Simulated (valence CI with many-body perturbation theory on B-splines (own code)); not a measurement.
## E1 transitions of Og LXXXVII

Level of theory: relativistic CI+MBPT: four valence electrons over a frozen Dirac-Fock core [Ar] 3d10, radial functions for each j: 11 s, 11 p, 10 d, 8 f, 5 g, 2 h, with the one-electron correlation potential Σ1, the two-electron term Σ2, the three-electron term Σ3, Breit, model QED; selected CI, second order for the rest, scaled by the run's own slope (own B-spline code, finite nucleus).

No measured spectrum was set against this ion. As an estimate, large intervals hold to a few tenths of a per cent, small ones and those within an open d or f shell to about a per cent. Among the levels kept, up to 260 cm⁻¹ of a level comes from second order outside the variational space, and about a tenth of that is noise between levels of different J, which matters for small intervals. The list stops below the first excitations out of the core. The start configuration was taken from a lighter ion of the sequence.

Lines 101 to 150 of 528 in falling wavelength, among levels below 255.43 Ry, chosen from the strongest by gf and those to the six lowest levels. Wavelengths and rates use the calculated energies. Electric multipoles are in the length gauge with retardation, E1 and E2 with the static RPA response of the core. Weak lines are less certain than strong ones. Lines between different terms over intervals too small for the method are left out, as are lines whose strength nearly cancels. The highest levels of a list are the least certain.

Levels are named by their leading jj configuration (3d3/2^4 stands for four electrons in 3d with j = 3/2), which in mixed levels can hold well under half, so a name can repeat and another be missing. Letters in brackets count levels of one name in rising energy.

| λ vac (Å) | Upper | Lower | A (s⁻¹) | log gf | Branch % |
| --- | --- | --- | --- | --- | --- |
| 52.32 | (4p1/2^2 4p3/2 4d3/2) J=1 | (4s 4p1/2 4p3/2 4d3/2) J=2 [b] | 3.42e+10 | -1.38 | 0.1 |
| 52.07 | (4p1/2^2 4p3/2 4d3/2) J=3 | (4s 4p1/2 4p3/2 4d3/2) J=2 [b] | 1.45e+08 | -3.39 | 0.0 |
| 51.96 | (4p1/2^2 4p3/2^2) J=0 | (4s 4p1/2 4p3/2^2) J=1 [a] | 1.21e+11 | -1.31 | 0.2 |
| 51.48 | (4s 4p1/2 4p3/2^2) J=1 [a] | (4s^2 4p3/2^2) J=2 | 6.09e+10 | -1.14 | 0.1 |
| 51.46 | (4s 4p1/2^2 4p3/2) J=1 | (4s^2 4p1/2 4p3/2) J=2 | 1.31e+11 | -0.81 | 0.3 |
| 51.40 | (4s 4p1/2 4p3/2^2) J=2 [b] | (4s^2 4p3/2^2) J=2 | 7.69e+10 | -0.82 | 0.1 |
| 51.20 | (4s 4p1/2 4p3/2 4d5/2) J=3 [c] | (4s^2 4p3/2 4d5/2) J=4 | 8.02e+10 | -0.66 | 0.1 |
| 50.92 | (4s 4p1/2 4p3/2 4d3/2) J=1 [d] | (4s^2 4p3/2 4d3/2) J=0 | 1.68e+10 | -1.71 | 0.0 |
| 50.73 | (4s 4p1/2 4p3/2^2) J=1 [b] | (4s^2 4p3/2^2) J=2 | 3.94e+10 | -1.34 | 0.1 |
| 50.55 | (4s 4p1/2 4p3/2 4d3/2) J=2 [d] | (4s^2 4p3/2 4d3/2) J=1 | 5.36e+09 | -1.99 | 0.0 |
| 50.29 | (4s 4p1/2 4p3/2 4d5/2) J=4 [c] | (4s^2 4p3/2 4d5/2) J=4 | 2.92e+10 | -1.00 | 0.1 |
| 50.23 | (4s 4p1/2 4p3/2 4d3/2) J=2 [d] | (4s^2 4p3/2 4d3/2) J=3 | 8.74e+10 | -0.78 | 0.1 |
| 50.03 | (4s 4p1/2^2 4p3/2) J=1 | (4s^2 4p1/2 4p3/2) J=1 | 3.92e+10 | -1.36 | 0.1 |
| 50.03 | (4s 4p1/2 4p3/2 4d3/2) J=1 [d] | (4s^2 4p3/2 4d3/2) J=2 | 6.33e+10 | -1.15 | 0.0 |
| 49.99 | (4p1/2^2 4p3/2^2) J=2 | (4s 4p1/2 4p3/2^2) J=3 | 1.53e+11 | -0.54 | 0.3 |
| 49.89 | (4s 4p1/2 4p3/2 4d3/2) J=0 [b] | (4s^2 4p3/2 4d3/2) J=1 | 8.49e+10 | -1.50 | 0.1 |
| 49.78 | (4s 4p1/2 4p3/2 4d5/2) J=1 [c] | (4s^2 4p3/2 4d5/2) J=2 | 7.47e+09 | -2.08 | 0.0 |
| 49.64 | (4s 4p1/2 4p3/2 4d3/2) J=2 [d] | (4s^2 4p3/2 4d3/2) J=2 | 6.04e+08 | -2.95 | 0.0 |
| 49.36 | (4p1/2^2 4p3/2 4d3/2) J=3 | (4s 4p1/2 4p3/2 4d3/2) J=4 | 1.68e+11 | -0.37 | 0.4 |
| 49.30 | (4s 4p1/2 4p3/2 4d5/2) J=2 [c] | (4s^2 4p3/2 4d5/2) J=2 | 6.12e+09 | -1.95 | 0.0 |
| 49.11 | (4s 4p1/2 4d3/2^2) J=2 | (4s 4p1/2 4p3/2 4d3/2) J=2 [d] | 7.30e+09 | -1.88 | 0.0 |
| 48.98 | (4s 4p1/2 4p3/2 4d5/2) J=3 [d] | (4s^2 4p3/2 4d5/2) J=2 | 6.26e+09 | -1.80 | 0.0 |
| 48.74 | (4s 4p1/2 4d3/2^2) J=2 | (4s 4p1/2 4p3/2 4d3/2) J=1 [d] | 6.68e+09 | -1.92 | 0.0 |
| 48.62 | (4p1/2^2 4p3/2 4d3/2) J=2 | (4s 4p1/2 4p3/2 4d3/2) J=3 [a] | 1.13e+11 | -0.70 | 0.5 |
| 48.43 | (4s 4p1/2 4p3/2 4d5/2) J=2 [d] | (4s^2 4p3/2 4d5/2) J=2 | 1.95e+09 | -2.46 | 0.0 |
| 47.53 | (4p1/2^2 4p3/2 4d3/2) J=2 | (4s 4p1/2 4p3/2 4d3/2) J=2 [a] | 1.92e+09 | -2.49 | 0.0 |
| 47.38 | (4p1/2^2 4p3/2 4d3/2) J=2 | (4s 4p1/2 4p3/2 4d3/2) J=1 [a] | 2.15e+10 | -1.44 | 0.1 |
| 46.53 | (4s 4p1/2 4p3/2 4d3/2) J=1 [a] | (4s 4p1/2 4p3/2^2) J=1 [b] | 2.78e+09 | -2.57 | 0.2 |
| 46.51 | (4p1/2^2 4p3/2^2) J=2 | (4s 4p1/2 4p3/2^2) J=2 [a] | 4.83e+10 | -1.11 | 0.1 |
| 46.47 | (4s 4p1/2 4p3/2 4d3/2) J=0 [a] | (4s 4p1/2 4p3/2^2) J=1 [b] | 8.10e+09 | -2.58 | 0.1 |
| 46.16 | (4p1/2^2 4p3/2 4d3/2) J=0 | (4s 4p1/2 4p3/2 4d3/2) J=1 [a] | 1.18e+11 | -1.42 | 0.4 |
| 45.98 | (4s 4p1/2 4p3/2 4d3/2) J=1 [a] | (4s 4p1/2 4p3/2^2) J=2 [b] | 6.45e+09 | -2.21 | 0.4 |
| 45.91 | (4s 4p1/2 4p3/2 4d3/2) J=1 [a] | (4s 4p1/2 4p3/2^2) J=1 [a] | 2.99e+09 | -2.55 | 0.2 |
| 45.85 | (4s 4p1/2 4p3/2 4d3/2) J=0 [a] | (4s 4p1/2 4p3/2^2) J=1 [a] | 9.25e+10 | -1.54 | 1.5 |
| 45.84 | (4s 4p1/2 4p3/2 4d3/2) J=2 [a] | (4s 4p1/2 4p3/2^2) J=2 [b] | 1.59e+10 | -1.60 | 0.1 |
| 45.77 | (4s 4p1/2 4p3/2 4d3/2) J=2 [a] | (4s 4p1/2 4p3/2^2) J=1 [a] | 1.82e+10 | -1.54 | 0.2 |
| 45.45 | (4p1/2^2 4p3/2 4d3/2) J=1 | (4s 4p1/2 4p3/2 4d3/2) J=2 [a] | 1.05e+11 | -1.01 | 0.3 |
| 45.37 | (4p1/2^2 4p3/2 4d3/2) J=1 | (4s 4p1/2 4p3/2 4d3/2) J=0 [a] | 3.69e+10 | -1.47 | 0.1 |
| 45.27 | (4p1/2^2 4p3/2 4d3/2) J=3 | (4s 4p1/2 4p3/2 4d3/2) J=2 [a] | 1.34e+10 | -1.54 | 0.0 |
| 44.87 | (4s 4p1/2 4p3/2 4d3/2) J=3 [a] | (4s 4p1/2 4p3/2^2) J=2 [b] | 1.55e+10 | -1.49 | 0.5 |
| 44.48 | (4s 4p1/2 4d3/2^2) J=2 | (4s 4p1/2 4p3/2 4d3/2) J=3 [c] | 4.05e+09 | -2.22 | 0.0 |
| 44.45 | (4s 4p1/2 4d3/2^2) J=2 | (4s 4p1/2 4p3/2 4d3/2) J=1 [c] | 1.01e+10 | -1.82 | 0.0 |
| 44.27 | (4s 4p1/2 4d3/2^2) J=2 | (4s 4p1/2 4p3/2 4d3/2) J=2 [c] | 4.50e+09 | -2.18 | 0.0 |
| 43.75 | (4s 4p1/2 4d3/2^2) J=2 | (4s 4p1/2 4p3/2 4d3/2) J=1 [b] | 2.08e+09 | -2.52 | 0.0 |
| 43.34 | (4s 4p1/2 4d3/2^2) J=2 | (4s 4p1/2 4p3/2 4d3/2) J=3 [b] | 4.31e+10 | -1.22 | 0.2 |
| 43.20 | (4s 4p1/2 4p3/2 4d3/2) J=1 [a] | (4s 4p1/2 4p3/2^2) J=0 | 3.01e+10 | -1.60 | 1.9 |
| 42.69 | (4s 4p1/2 4d3/2^2) J=2 | (4s 4p1/2 4p3/2 4d3/2) J=2 [b] | 2.67e+10 | -1.44 | 0.1 |
| 41.92 | (4s 4p1/2^2 4d3/2) J=1 | (4s 4p1/2^2 4p3/2) J=1 | 8.12e+10 | -1.19 | 38.9 |
| 41.79 | (4s 4p1/2 4p3/2 4d3/2) J=2 [a] | (4s 4p1/2 4p3/2^2) J=3 | 6.19e+10 | -1.09 | 0.6 |
| 40.98 | (4s 4p1/2 4p3/2 4d3/2) J=3 [a] | (4s 4p1/2 4p3/2^2) J=3 | 2.85e+10 | -1.30 | 1.0 |

(1) How does gf follow from A for the line at 41.92 Å?

## Answers

(1) gf = 1.4992 × (2J+1)_upper × A / σ², with σ = 2385478 cm⁻¹ and 2J+1 = 3: gf = 0.0642.

Run time: the run behind this took 67 s of wall time on one thread of AMD EPYC 9R45 (Zen 5). The host was shared with other jobs, which can slow a run.
